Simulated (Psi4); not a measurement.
C₄H₁₆Al₂N₂, singlet, geometry from GFN2-xTB (such geometries of metal compounds can be far from the true shape). Base run: B3LYP/STO-3G (Psi4).

Psi4 was given this input:
```
memory 2 GB

molecule mol {
0 1
  Al    1.419994   -0.022613   -0.000459
  Al   -1.419994    0.022614    0.001247
  N     0.021838    1.370920    0.008562
  H     0.031255    1.992690   -0.797275
  H     0.031991    1.977680    0.825875
  C     2.299819   -0.034306    1.783849
  H     2.934029   -0.915617    1.921278
  H     1.603138   -0.022114    2.628962
  H     2.961775    0.826718    1.919014
  C     2.272138   -0.038518   -1.797930
  H     2.903808   -0.920217   -1.944207
  H     2.931556    0.822237   -1.946470
  H     1.560884   -0.028274   -2.630797
  N    -0.021825   -1.370893    0.012124
  H    -0.032243   -1.994739   -0.792095
  H    -0.030962   -1.975544    0.831010
  C    -2.297601    0.038909    1.786610
  H    -2.959387   -0.821763    1.924817
  H    -2.931641    0.920573    1.922554
  H    -1.599871    0.028895    2.630885
  C    -2.274369    0.033886   -1.795199
  H    -2.933971   -0.827248   -1.940701
  H    -1.564151    0.021493   -2.628920
  H    -2.906223    0.915206   -1.942964
}

set basis sto-3g
set reference rks

energy('b3lyp')
print_variables()
```

Variants of this job, named by their change:

| change | ΔE vs base (mEh) | SCF cycles | grid points | basis functions |
|---|---|---|---|---|
| base | 0.000 | 7 | 502570 | 64 |
| level_shift = 0.3 | 0.000 | 7 | 502570 | 64 |
| e_convergence = 1e-4 | 0.000 | 7 | 502570 | 64 |
| puream = false | 0.214 | 7 | 502570 | 64 |
| dft_spherical_points = 974 | -0.035 | 7 | 1615068 | 64 |
| dft_spherical_points = 590 | -0.036 | 7 | 979442 | 64 |
| cholesky_tolerance = 1e-6 (with scf_type cd) | 2.924 | 7 | 502570 | 64 |
| basis_guess = true | 0.000 | 6 | 502570 | 64 |
| guess = sapgau | 0.000 | 7 | 502570 | 64 |
| guess = modhuckel | 0.000 | 8 | 502570 | 64 |
| scf_type = direct | 2.915 | 10 | 502570 | 64 |
| soscf = true | 0.000 | 5 | 502570 | 64 |
| damping_percentage = 20 | -0.006 | 14 | 502570 | 64 |
